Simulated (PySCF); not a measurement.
# Polarisability and C₆ of No⁸⁴⁺ (nobelium, charge +84)

[Ar], closed-shell 1S. Calculation: PySCF 2.14, in an uncontracted even-tempered set (16 s from 32 bohr⁻², ratio 2.5; 10 p from 42 bohr⁻², ratio 2.5; 4 d from 160 bohr⁻², ratio 2.7; 4 f from 250 bohr⁻², ratio 2.7); the non-relativistic Hamiltonian (point nucleus). Coupled (time-dependent) response in atomic units; α is the mean over directions.

```csv
method,mean α (bohr³),C₆ (like pair),S(−4)
UHF,0.0004125,7.550e-06,1.970e-07
PBE0,0.0004149,7.614e-06,1.988e-07
```

S(−4) is the Cauchy moment in α(ω) = α(0) + S(−4) ω² + …

α(iu) at PBE0:

| u (hartree) | α(iu) (bohr³) |
| --- | --- |
| 0 | 0.0004149 |
| 6.00 | 0.0004079 |
| 12.0 | 0.0003884 |
| 24.0 | 0.0003282 |
| 36.0 | 0.0002652 |
| 48.0 | 0.0002140 |
| 60.0 | 0.0001761 |
| 90.0 | 0.0001204 |
| 120 | 9.287e-05 |
| 180 | 6.657e-05 |
| 300 | 4.483e-05 |

A single London oscillator, α(iu) = α/(1 + u²/ω²), gives C₆ = (3/4) ω α². Matching the computed C₆ needs ω = 4 × 7.614e-06 / (3 × 0.0004149²) = 59.0 hartree.

For an ion, C₆ is the dispersion term alone; charge-induced terms of lower order in 1/R come first.

A non-relativistic calculation at this Z misses sizeable relativistic shifts. Spin-orbit coupling, which splits the p, d and f shells strongly at this Z, is absent.
